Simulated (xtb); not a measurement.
xtb input:

```bash
xtb mol.xyz --gfn 2 --sp --chrg 0 --uhf 0
```
mol.xyz:
```
8

F     -1.24266727     0.45784557    -0.84355110
C     -0.34057539     0.08116397     0.06912834
F     -1.01240281    -0.28696499     1.16538175
C      0.91024792     0.91430640     0.23464563
C      1.56088113    -0.14473149    -0.23256775
O      0.47768892    -1.01079204    -0.42950334
H      1.12676465     1.90769370     0.57812612
H      2.56403278    -0.46371582    -0.46581252
```

Which total energy does the run end on?

-20.90757 Eh (GFN2-xTB).
